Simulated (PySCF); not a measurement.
These 3 structures share the formula C10H10O2. Theory: PBE0-D3(BJ)/def2-SVP geometry optimisation, gas phase (PySCF). Energies are electronic, without zero-point or thermal terms, for one conformer each. No frequencies were run at this level. Point groups hold within 0.08 Å.

Problem. Order them by energy at this level, lowest first, and give relative energies in kcal/mol.
A. `[CH3:1][O:2][C:3](=[O:4])/[CH:5]=[CH:6]/[c:7]1[cH:8][cH:9][cH:10][cH:11][cH:12]1` with C1–O2–C3–O4 0°, O2–C3–C5–C6 178°, C5–C6–C7–C8 0°
B. `[O:1]=[C:2]([OH:3])[c:4]1[cH:5][cH:6][c:7]([CH:8]2[CH2:9][CH2:10]2)[cH:11][cH:12]1` with O1–C2–O3–H 0°, O1–C2–C4–C5 -178°, C6–C7–C8–C9 -144°
C. `[CH2:1]=[CH:2][c:3]1[cH:4][cH:5][c:6]([O:7][C:8]([CH3:9])=[O:10])[cH:11][cH:12]1` with C1–C2–C3–C4 -179°, C5–C6–O7–C8 9°, C6–O7–C8–C9 179° (4-acetoxystyrene)

Solution. B (0.0), A (7.4), C (9.9).

As drawn, the lowest has a three-membered ring and an O–H bond, which the highest lacks; the highest has a C=C bond outside aromatic rings, which the lowest lacks.

| SMILES | E (Eh) | E rel (kcal/mol) | dipole (D) | point group | A, B, C (MHz) |
| --- | --- | --- | --- | --- | --- |
| O=C(O)c1ccc(C2CC2)cc1 | -536.55409 | 0.0 | 2.49 | near Cs | 3066, 450.2, 405.0 |
| COC(=O)/C=C/c1ccccc1 | -536.54235 | 7.4 | 1.89 | near Cs | 3517, 355.2, 323.3 |
| C=Cc1ccc(OC(C)=O)cc1 | -536.53835 | 9.9 | 1.80 | near Cs | 3502, 425.1, 380.4 |

Cost: 3 timed runs behind this (PBE0-D3(BJ)/def2-SVP geometry optimisation; inputs of 22 atoms) needed 3.3 to 12 min of wall time each, on 1 to 2 threads of Intel Xeon Platinum 8488C (where recorded). Some hosts were shared with other jobs, which can slow a run.
